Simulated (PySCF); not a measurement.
Geometry:
```tsv
atom	x (Å)	y (Å)	z (Å)
C1	-2.543	0.750	0.181
C2	-1.182	0.276	-0.235
C3	-0.377	1.299	-0.972
C4	-0.743	-0.952	0.038
Si5	0.913	-1.708	-0.411
C6	2.280	-0.821	0.576
F7	3.538	-1.188	0.239
C8	2.091	0.077	1.531
Cl9	3.343	0.856	2.422
H10	-3.101	-0.034	0.686
H11	-2.453	1.603	0.853
H12	-3.110	1.078	-0.690
H13	-0.279	2.203	-0.371
H14	0.615	0.931	-1.214
H15	-0.885	1.576	-1.895
H16	-1.425	-1.610	0.565
H17	1.270	-1.580	-1.829
H18	0.945	-3.119	-0.015
H19	1.093	0.373	1.806
```

All values are calculated (PySCF): σ from GIAO-PBE0/pcSseg-1, GFN2-xTB geometry. Single conformer, gas phase, relativity neglected, averaged over atoms made equivalent by symmetry, fast rotation or ring inversion.

Question: Predict the 2D correlation tables (HSQC, COSY, HMBC).

Answer: 

HSQC (one-bond C–H):
```tsv
δH	δC
5.56 (H19)	123.4 (C8)
5.50 (H16)	116.2 (C4)
2.03 (H10/H11/H12)	31.8 (C1)
1.94 (H13/H14/H15)	27.2 (C3)
```

COSY cross peaks (H two or three bonds apart, from the bond graph; peaks can be absent where the dihedral angle is near 90°):
```tsv
δH	δH
5.50 (H16)	4.72 (H17/H18)
```

HMBC (two and three bonds, from the bond graph):
```tsv
δH	δC
5.56 (H19)	172.6 (C6)
5.50 (H16)	172.6 (C6), 171.0 (C2), 31.8 (C1), 27.2 (C3)
4.72 (H17/H18)	172.6 (C6), 171.0 (C2), 123.4 (C8), 116.2 (C4)
2.03 (H10/H11/H12)	171.0 (C2), 116.2 (C4), 27.2 (C3)
1.94 (H13/H14/H15)	171.0 (C2), 116.2 (C4), 31.8 (C1)
```

References, each an isolated molecule treated in the same way: TMS for 1H, 13C.

Short H···H contacts in this conformer between protons four or more bonds apart (candidates for NOE cross peaks, intensity ∝ r⁻⁶): H10···H16 2.30 Å, H11···H13 2.57 Å, H14···H17 2.67 Å.

Carbons that carry Cl, above all several Cl atoms, come out too deshielded, partly because spin–orbit coupling is missing. Shifts are as computed. Against solution values, carbons near 30 ppm lie about +3 ppm off and those near 130 ppm about +5 ppm; carbons on Cl a further +6 ppm. Of 1211 compounds with measured shifts, 218 miss one by over three times the rms of a fit or turn the order of signals round; such compounds aren't used in these exercises.

Run time: the PBE0/pcSseg-1 NMR shielding run behind this (19 atoms in its input) needed 45 s on one thread of Arm Neoverse V2, with a peak memory of 1 GiB. The host was shared with other jobs.
